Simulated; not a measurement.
Question: Charge is removed step by step from the 4s up level of Ti+, starting from [Ar] 3d2 4s(up 1, down 0). Method: non-relativistic Kohn-Sham, PBEsol, spin-polarised, spherical densities, point nucleus; open shells are filled with parallel spins first; computed with a radial shooting solver on a logarithmic mesh with Libxc functionals. At the starting occupation the eigenvalue is -10.890 eV. Estimate the energy to remove one whole electron from this level, the eigenvalue at the end, and how far E(n) bends from a straight line.

Answer: Delta-SCF 13.916 eV; final eigenvalue -16.942 eV; the deviation from the straight line is -0.755 eV at 0.5 electron removed, the largest on the grid computed. Slater's transition state (half an electron removed) gives 13.919 eV. Integrating minus the eigenvalue over the occupation (Janak's theorem) gives 13.916 eV. The mean slope of the eigenvalue, de/dn, is 6.05 eV per electron. Ionisation energy of Ti+ in the NIST Atomic Spectra Database: 13.576 eV (measured).

Timing: 11 timed runs behind this took 0.12 to 0.14 s of wall time each (median 0.13 s), on one thread of Intel Xeon Platinum 8488C. The hosts were shared with other jobs.
